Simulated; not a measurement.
All-electron atom: the uranium ion U2+ in [Rn] 5f4.

Calculated with a radial shooting solver on a logarithmic mesh with Libxc functionals: Dirac Kohn-Sham, BLYP, spin-unpolarised, spherical densities, point nucleus; open shells are shared between the two j in proportion to 2j + 1.

Energy parts (eV):
part                       energy
total                  -764191.64
kinetic                 937964.89
electron-nucleus      -1973252.57
Hartree                 284154.57
exchange-correlation    -13058.53

Orbitals (lengths in bohr, moments of r in powers of bohr; <r^-3> diverges for s and p1/2; r(90%) holds 90 % of the orbital's charge):
1s1/2: occ. 2; eigenvalue (eV) -115854.0; <r^2> 0.0002613; <r^4> 1.953e-07; r(90%) 0.0253; small-component weight 1.28e-01
2s1/2: occ. 2; eigenvalue (eV) -21643.02; <r^2> 0.003851; <r^4> 0.00002652; r(90%) 0.0894; small-component weight 3.01e-02
2p1/2: occ. 2; eigenvalue (eV) -20864.84; <r^2> 0.002656; <r^4> 0.00001519; r(90%) 0.0775; small-component weight 3.02e-02
2p3/2: occ. 4; eigenvalue (eV) -17033.99; <r^2> 0.003821; <r^4> 0.00002871; r(90%) 0.0910; <r^-3> 35340; small-component weight 2.55e-02
3s1/2: occ. 2; eigenvalue (eV) -5468.888; <r^2> 0.02492; <r^4> 0.0009440; r(90%) 0.217; small-component weight 1.03e-02
3p1/2: occ. 2; eigenvalue (eV) -5116.401; <r^2> 0.02240; <r^4> 0.0008016; r(90%) 0.209; small-component weight 1.03e-02
3p3/2: occ. 4; eigenvalue (eV) -4233.700; <r^2> 0.02853; <r^4> 0.001275; r(90%) 0.235; <r^-3> 8764; small-component weight 8.89e-03
3d3/2: occ. 4; eigenvalue (eV) -3677.733; <r^2> 0.02141; <r^4> 0.0008070; r(90%) 0.210; <r^-3> 1560; small-component weight 8.79e-03
3d5/2: occ. 6; eigenvalue (eV) -3498.755; <r^2> 0.02304; <r^4> 0.0009215; r(90%) 0.217; <r^-3> 1200; small-component weight 8.44e-03
4s1/2: occ. 2; eigenvalue (eV) -1399.378; <r^2> 0.1157; <r^4> 0.01919; r(90%) 0.458; small-component weight 3.74e-03
4p1/2: occ. 2; eigenvalue (eV) -1240.820; <r^2> 0.1155; <r^4> 0.01957; r(90%) 0.462; small-component weight 3.64e-03
4p3/2: occ. 4; eigenvalue (eV) -1010.701; <r^2> 0.1431; <r^4> 0.02986; r(90%) 0.513; <r^-3> 2310; small-component weight 3.11e-03
4d3/2: occ. 4; eigenvalue (eV) -758.8294; <r^2> 0.1426; <r^4> 0.03138; r(90%) 0.521; <r^-3> 385.5; small-component weight 2.90e-03
4d5/2: occ. 6; eigenvalue (eV) -716.5424; <r^2> 0.1513; <r^4> 0.03527; r(90%) 0.537; <r^-3> 288.7; small-component weight 2.77e-03
4f5/2: occ. 6; eigenvalue (eV) -385.5324; <r^2> 0.1453; <r^4> 0.03780; r(90%) 0.546; <r^-3> 71.15; small-component weight 2.43e-03
4f7/2: occ. 8; eigenvalue (eV) -374.5194; <r^2> 0.1497; <r^4> 0.04001; r(90%) 0.554; <r^-3> 66.58; small-component weight 2.38e-03
5s1/2: occ. 2; eigenvalue (eV) -317.3723; <r^2> 0.4985; <r^4> 0.3489; r(90%) 0.943; small-component weight 1.20e-03
5p1/2: occ. 2; eigenvalue (eV) -255.9456; <r^2> 0.5428; <r^4> 0.4212; r(90%) 0.990; small-component weight 1.10e-03
5p3/2: occ. 4; eigenvalue (eV) -201.5564; <r^2> 0.6740; <r^4> 0.6507; r(90%) 1.10; <r^-3> 543.5; small-component weight 9.22e-04
5d3/2: occ. 4; eigenvalue (eV) -112.0321; <r^2> 0.8615; <r^4> 1.127; r(90%) 1.27; <r^-3> 74.46; small-component weight 7.28e-04
5d5/2: occ. 6; eigenvalue (eV) -104.0137; <r^2> 0.9193; <r^4> 1.286; r(90%) 1.31; <r^-3> 54.92; small-component weight 6.88e-04
5f5/2: occ. 1.71429; eigenvalue (eV) -13.5500; <r^2> 2.951; <r^4> 20.65; r(90%) 2.54; <r^-3> 5.315; small-component weight 2.76e-04
5f7/2: occ. 2.28571; eigenvalue (eV) -12.7811; <r^2> 3.186; <r^4> 24.45; r(90%) 2.65; <r^-3> 4.776; small-component weight 2.61e-04
6s1/2: occ. 2; eigenvalue (eV) -57.7235; <r^2> 2.471; <r^4> 8.796; r(90%) 2.12; small-component weight 2.85e-04
6p1/2: occ. 2; eigenvalue (eV) -40.3224; <r^2> 3.137; <r^4> 14.65; r(90%) 2.41; small-component weight 2.24e-04
6p3/2: occ. 4; eigenvalue (eV) -31.7650; <r^2> 4.118; <r^4> 25.41; r(90%) 2.77; <r^-3> 81.61; small-component weight 1.70e-04

The highest occupied level is 5f7/2 at -12.781 eV. Summed over all electrons, <r^2> = 58.81 bohr^2, which gives a Langevin (diamagnetic) susceptibility term of -46.6 x 10^-6 cm^3/mol.

Timing: the run behind this took 0.25 s (wall time) on one thread (processor not recorded).
